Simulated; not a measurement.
Input (PBE/def2-TZVPD):

Input:
```yaml
crystal:
  periodic: [false, false, false]
  atoms:
    - {symbol: W, position_ang: [-0.04983388, -0.06390797, -0.04952677]}
    - {symbol: O, position_ang: [1.76658929, -0.18117055, -0.57962878]}
    - {symbol: O, position_ang: [-0.41644217, -0.59383319, 1.54559479]}
    - {symbol: O, position_ang: [-0.88918372, 1.36615250, -0.50784335]}
basis:
  gaussian:
    orbitals: def2-TZVPD
hamiltonian:
  xc: {name: PBE}
magnetization: {spin_polarized: true, initial_magnetization: 2}
output: {forces: true}
```

Output:

```
WARN dft: RAYON_NUM_THREADS=1 ignored (pool sized by the plan → 1); use --threads N
Functional definition: PBE
integrals: 0.07 GiB planned
898 factors; their error is unknown
mean field: 0.68 GiB planned
mean field evaluation 1: about -7946.2440 eV, gradient 7.6e1 eV
mean field evaluation 2: about -7608.5808 eV, gradient 2.5e2 eV
mean field evaluation 4: about -7941.8522 eV, gradient 7.5e1 eV
mean field evaluation 8: about -7965.5739 eV, gradient 2.2e-2 eV
mean field evaluation 16: about -7965.5657 eV, gradient 2.0e-5 eV
mean field evaluation 32: about -7965.5408 eV, gradient 1.7e0 eV
mean field evaluation 64: about -7965.3094 eV, gradient 1.6e0 eV
mean field evaluation 96: about -7962.5723 eV, gradient 5.1e0 eV
mean field -7965.56574200 eV, -292.7291417642 hartree, gradient 1.4e-5 eV, S^2 2.006833; 10 other end points of the search recorded, 0 dependent functions left out
the calculation of the forces begins
reference -7965.56579851 eV, -292.7291438409 hartree; 20, 18 occupied and 143, 145 virtual orbitals, 898 factors
Total energy: -7965.56579851 eV, -292.7291438409 hartree
Atom 0 at    -0.049834    -0.063908    -0.049527 Å, force     1.555812    -0.830710    -1.151082 eV/Å
Atom 1 at     1.766589    -0.181171    -0.579629 Å, force    -0.783903     0.101435     0.277288 eV/Å
Atom 2 at    -0.416442    -0.593833     1.545595 Å, force    -0.242489    -0.230170     1.060065 eV/Å
Atom 3 at    -0.889184     1.366153    -0.507843 Å, force    -0.529420     0.959445    -0.186270 eV/Å
Dipole moment:     0.033616    -0.257869    -0.253872 e Å
```
